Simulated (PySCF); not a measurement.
A made-up structure of CH3NSi2, closed shell:

```
7
angstrom
N -2.3299 1.1126 -0.0832
Si -0.7418 0.3331 -0.1328
C 0.8174 -0.1953 1.0116
Si 1.3573 -0.8101 -0.7677
H -3.0315 1.2804 -0.9505
H 1.1647 -0.1331 2.1732
H 2.7638 -1.5876 -1.2508
```

It is relaxed with PBE-D4/def2-SVP and then PBE0-D4/def2-TZVP (PySCF 2.14 with density fitting (its default auxiliary sets; JK sets also for MP2 and CCSD(T))). Atoms count as bonded within 1.22 times the sum of their covalent radii (H–H: 0.88 Å). The end point is not checked to be a true minimum.

Does its bonding change? (A judgement: the text doesn't fix the answer.)

The calculation gives: No: no bond forms or breaks.

Where it ends: The first stage lowers the energy by 1.64 eV in 14 steps. It ends as CH₃NSi₂ ([NH][Si]1[CH][SiH]1):
```xyz
7
angstrom
N -2.0770 0.9994 -0.0532
Si -0.6614 0.2994 -0.1121
C 0.7362 -0.1833 0.8969
Si 1.2053 -0.7232 -0.6984
H -2.7071 1.1555 -0.8233
H 1.0538 -0.1354 1.9322
H 2.4556 -1.4184 -1.1439
```

Labels in which every atom is bracketed show which atoms are joined, not bond orders.

For scale, one of the runs: PBE0-D4/def2-TZVP relaxation, 154 basis functions, launched by `OMP_NUM_THREADS=2 python run.py`. Time: 82 s of wall clock on 2 CPU threads of a Oxide Virtual Turin-like; the host was shared. Peak host memory: 1.4 GiB.
